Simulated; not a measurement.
All-electron atom: the mendelevium ion Md100+ in 1s1.

All-electron calculation, scalar-relativistic Kohn-Sham, PBE, spin-polarised, spherical densities, point nucleus; open shells are filled with parallel spins first (spin-orbit coupling, left out, can overturn this in heavy ions). Program: a radial shooting solver on a logarithmic mesh with Libxc functionals.

Energy parts (eV):
total: -165655.39
kinetic: 245211.76
electron-nucleus: -410848.30
Hartree: 1131.88
exchange-correlation: -1150.73

Orbitals (lengths in bohr, moments of r in powers of bohr):
| orbital | occ. | eigenvalue (eV) | <1/r> | <r> |
|---|---|---|---|---|
| 1s up | 1 | -164828.8 | 149.5 | 0.01165 |

The highest occupied level is 1s up at -164829 eV. The density falls to 0.001 e/bohr^3 at r = 0.09 bohr. Summed over all electrons, <r^2> = 0.0001934 bohr^2, which gives a Langevin (diamagnetic) susceptibility term of -0.000153 x 10^-6 cm^3/mol. For comparison, the ionisation energy in NIST's Atomic Spectra Database is 164764 eV (theoretical). In exact Kohn-Sham theory the highest level is minus the ionisation energy, but local and semilocal functionals leave it too shallow, through self-interaction and a potential that decays too fast; potentials with the right tail come closer.

Timing: the run behind this took 0.03 s of wall time on one thread (processor not recorded).
